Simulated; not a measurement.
Input:

Input:
```yaml
crystal:
  periodic: [false, false, false]
  atoms:
    - {symbol: Mg, position_ang: [0.00762009, 0.02405246, 0.00490830]}
    - {symbol: Cl, position_ang: [1.69706624, 0.45057781, -1.60631112]}
    - {symbol: Cl, position_ang: [-1.69017700, -0.40898270, 1.61021700]}
basis:
  gaussian:
    orbitals: def2-TZVP
hamiltonian:
  xc: b3lyp
  dispersion: d3bj
magnetization: {spin_polarized: true, initial_magnetization: 2}
relax: {f_tol: 0.002, max_steps: 150}
```

Q: Which total energy does the run end on?

A: -1120.58226 Eh (B3LYP-D3(BJ)/def2-TZVP), for triplet MgCl2 (unrestricted, ⟨S²⟩ = 2.004), which relaxes from the linear start to a strongly bent geometry. This is an excited state: the ground state is the linear closed-shell singlet. The basis has 106 functions.
